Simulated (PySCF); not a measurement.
A series of related molecules.

All values: wB97X-D/def2-SVPD (PySCF) at GFN2-xTB geometries, gas phase, one conformer each. Core orbitals are frozen in the response; Δα² is half the sum of the squared differences of the principal polarisabilities.

(1) Rank by mean static polarisability, lowest first.
A. `C=C[Si]1(S[SiH3])CC1`
B. `C=C[Si]1(SC)CC1`
C. `C=C[Si]1(S)CC1`

(2) Rank by polarisability anisotropy Δα, lowest first.
A. `[CH2:1]=[CH:2][Si:3]1([SH:4])[CH2:5][CH2:6]1` with C1–C2–Si3–S4 180°, C2–Si3–S4–H -171°
B. `[CH2:1]=[CH:2][Si:3]1([S:4][SiH3:5])[CH2:6][CH2:7]1` with C1–C2–Si3–S4 0°, C2–Si3–S4–Si5 169°
C. `[CH2:1]=[CH:2][Si:3]1([S:4][CH3:5])[CH2:6][CH2:7]1` with C1–C2–Si3–S4 -1°, C2–Si3–S4–C5 168°

(3) Rank by HOMO–LUMO gap, lowest first.
A. `CC[Si]1(SC)CC1`
B. `C=C[Si]1(SC)CC1`
C. `C=C[Si]1(S)CC1`

Results:

(1) C (14.05 Å³), B (15.88 Å³), A (17.96 Å³).

(2) A (5.02 Å³), C (6.51 Å³), B (7.14 Å³).

(3) C (8.92 eV), B (9.10 eV), A (9.82 eV).

All values together:

```json
{"SMILES": "C=C[Si]1(SC)CC1", "change": "parent", "formula": "C5H10SSi", "μ (D)": "0.84", "HOMO (eV)": "-7.96", "LUMO (eV)": "1.15", "α (Å³)": "15.88", "Δα (Å³)": "6.51", "electrons": "70", "α per electron (Å³)": "0.227"}
{"SMILES": "C=C[Si]1(S)CC1", "change": "terminal C group replaced by H", "formula": "C4H8SSi", "μ (D)": "1.40", "HOMO (eV)": "-8.12", "LUMO (eV)": "0.80", "α (Å³)": "14.05", "Δα (Å³)": "5.02", "electrons": "62", "α per electron (Å³)": "0.227"}
{"SMILES": "C=C[Si]1(S[SiH3])CC1", "change": "C replaced by Si", "formula": "C4H10SSi2", "μ (D)": "0.76", "HOMO (eV)": "-8.13", "LUMO (eV)": "1.09", "α (Å³)": "17.96", "Δα (Å³)": "7.14", "electrons": "78", "α per electron (Å³)": "0.230"}
{"SMILES": "CC[Si]1(SC)CC1", "change": "H2 added to a C-C multiple bond", "formula": "C5H12SSi", "μ (D)": "0.92", "HOMO (eV)": "-7.94", "LUMO (eV)": "1.88", "α (Å³)": "15.72", "Δα (Å³)": "4.92", "electrons": "72", "α per electron (Å³)": "0.218"}
```

Conformers: `[CH2:1]=[CH:2][Si:3]1([S:4][CH3:5])[CH2:6][CH2:7]1` with C1–C2–Si3–S4 -1°, C2–Si3–S4–C5 168°; `[CH2:1]=[CH:2][Si:3]1([SH:4])[CH2:5][CH2:6]1` with C1–C2–Si3–S4 180°, C2–Si3–S4–H -171°; `[CH2:1]=[CH:2][Si:3]1([S:4][SiH3:5])[CH2:6][CH2:7]1` with C1–C2–Si3–S4 0°, C2–Si3–S4–Si5 169°; `[CH3:1][CH2:2][Si:3]1([S:4][CH3:5])[CH2:6][CH2:7]1` with C1–C2–Si3–S4 178°, C2–Si3–S4–C5 178°.

Question: Give the shifts from the parent, `C=C[Si]1(SC)CC1`.

Answer: 
```json
{"SMILES": "C=C[Si]1(S)CC1", "change in μ (D)": "+0.56", "change in HOMO (eV)": "-0.16", "change in LUMO (eV)": "-0.35", "change in mean α (Å³)": "-1.83"}
{"SMILES": "C=C[Si]1(S[SiH3])CC1", "change in μ (D)": "-0.08", "change in HOMO (eV)": "-0.17", "change in LUMO (eV)": "-0.06", "change in mean α (Å³)": "+2.08"}
{"SMILES": "CC[Si]1(SC)CC1", "change in μ (D)": "+0.08", "change in HOMO (eV)": "+0.02", "change in LUMO (eV)": "+0.73", "change in mean α (Å³)": "-0.16"}
```

Cost: 4 timed runs behind this (TDDFT wB97X-D/def2-SVPD; inputs of 14 to 19 atoms) needed 22 s to 2 min of wall time each, on one thread of various Arm Neoverse and Intel Xeon processors. The hosts were shared, so the times are rough.
